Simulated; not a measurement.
The zinc ion Zn4+, 26 electrons, occupied as [Ar] 3d8. All-electron calculation, scalar-relativistic Kohn-Sham, exchange-only B88, spin-polarised, spherical densities, finite nucleus; open shells are filled with parallel spins first; Fermi nuclear charge, rms radius 3.9283 fm. Program: a radial shooting solver on a logarithmic mesh with Libxc functionals.

Normalised radial functions P(r) = r R(r), r in bohr:

r           3s up    3p up
0.00189    0.0759   0.0013
0.002688   0.1044   0.0025
0.003821   0.1420   0.0048
0.005477   0.1915   0.0094
0.007788   0.2506   0.0179
0.01107    0.3169   0.0339
0.01587    0.3817   0.0638
0.02257    0.4205   0.1153
0.03209    0.3991   0.2000
0.046      0.2670   0.3303
0.06541   -0.0031   0.4939
0.093     -0.3778   0.6463
0.1333    -0.6948   0.6762
0.1895    -0.6490   0.4297
0.2695    -0.0621  -0.1527
0.3863     0.8392  -0.8834
0.5493     1.3541  -1.2852
0.781      1.1355  -1.1164
1.119      0.5430  -0.6058
1.592      0.1430  -0.1982
2.263      0.0171  -0.0330

3s up: eigenvalue -194.53 eV, 2 radial nodes at r = 0.0652, 0.277 bohr, <r> = 0.672 bohr, 90 % of the charge inside 1.00 bohr. 3p up: eigenvalue -148.34 eV, 1 radial node at r = 0.249 bohr, <r> = 0.696 bohr, 90 % of the charge inside 1.07 bohr.

The calculation behind this took 0.08 s of wall time on one thread (processor not recorded).
